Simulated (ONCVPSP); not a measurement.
What one change does to a pseudopotential (radon (Rn), ONCV)

| Property | Result |
| --- | --- |
| Element | Rn |
| Generator | ONCVPSP 4.0.1 |
| Type | optimised norm-conserving Vanderbilt (ONCV) |
| Functional | LDA (Perdew-Zunger) |
| Relativity | scalar-relativistic |
| Frozen core | [Kr] 4d10 4f14 |
| Valence charge | 26 |
| Reference configuration | 5s2 5p6 5d10 6s2 6p4 (charge +2) |
| Partial waves | 5s+6s: rc 1.40 bohr, ncon 3, nbas 7, qcut 10 1/bohr, 2 projectors; 5p+6p: rc 1.10 bohr, ncon 4, nbas 9, qcut 12.7 1/bohr, 2 projectors; 5d: rc 1.80 bohr, ncon 3, nbas 8, qcut 6.8 1/bohr, 2 projectors, debl 2.1 Ha |
| Local potential | polynomial inside 1.05 bohr (lpopt 3, dvloc0 0 Ha) |
| Core correction | Teter function, fcfact 3.5, rcfact 1.7 |

In the d channel the program set the typed energies aside and used -2.433, 0.250 Ha.

Change: d: qcut 10.4.

Cutoffs: the cutoffs (Ha) at which the residual kinetic energy of the hardest occupied pseudo-wave falls to 1 and 0.1 mHa per electron; they do not see the model core or the augmentation charge, which bear on the density cutoff. Errors are all-electron minus pseudo energies relative to the spin-unpolarised reference configuration.

Problem. How do hardness, ghosts and transferability respond?

Solution. The potential gets neither clearly harder nor softer (61 Ha and 69 Ha → 61 Ha and 69 Ha); the p channel sets the loose cutoff, while the largest relative change is in d, which becomes harder; of the 4 tests that both files solve, the error grows in 1 and shrinks in 0 by more than 15 % and 0.3 meV (median size 11.6 → 11.9 meV); neither file shows a bound ghost.

```csv
quantity,base,changed
"cutoff, loose",61 Ha,61 Ha
"cutoff, tight",69 Ha,69 Ha
loose cutoff by channel,"s 35 Ha, p 61 Ha, d 22 Ha","s 35 Ha, p 61 Ha, d 32 Ha"
bound ghosts,none,none
GHOST(+) flags under 300 eV,s at 280.5 eV,s at 280.5 eV
"error for 5s2 5p6 5d10 6s2 6p6, meV [ΔE -32.56 eV]",+14,+15
"error for 5s2 5p6 5d10 6s2 6p5, meV [ΔE -20.62 eV]",+9.3,+9.5
"error for 5s2 5p6 5d10 6s2 6p3, meV [ΔE 29.99 eV]",-15,-14
"error for 5s2 5p6 5d10 6s1 6p6, meV [ΔE -5.53 eV]",+0.2,+0.7
s: phases at 1.42 bohr within 0.05 rad from the reference energy up to (Ha; the scan ends near 5),to the end of the scan,to the end of the scan
p: phases at 1.12 bohr within 0.05 rad from the reference energy up to (Ha; the scan ends near 5),to the end of the scan,to the end of the scan
d: phases at 1.83 bohr within 0.05 rad from the reference energy up to (Ha; the scan ends near 5),to the end of the scan,to the end of the scan
"rms error of d²Exc/dni dnj with the model core, mHa",1.90,1.79
```

Two timed runs behind this took 3.2 s of wall time each, on one thread (processor not recorded).
